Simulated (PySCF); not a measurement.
B(H)(Cl)2(HNMe2) (C2H8BCl2N), SMILES N(C)C.B(Cl)Cl (of its parts, which are bonded in the computed structure), neutral, multiplicity 1.

Geometry: PBE0-D3(BJ)/def2-SVP. The structure was generated by enumeration; whether it is a known compound was not checked.

All values below come from HF/def2-TZVP (PySCF).

The molecule is in vacuum.

```json
{
  "total_energy": "-1078.70523 hartree",
  "highest_occupied_level": "-10.95 eV",
  "lowest_empty_level": "2.97 eV",
  "orbital_gap": "13.92 eV",
  "dipole_moment": "6.66 D",
  "quadrupole, principal values (traceless, Buckingham form, about the centre of nuclear charge)": "-6.71, 1.41, 5.30 D·Å",
  "mean_static_polarisability": "67.6 bohr³ (10.01 Å³)",
  "polarisability_principal_values": "62.5, 67.6, 72.6 bohr³"
}
```
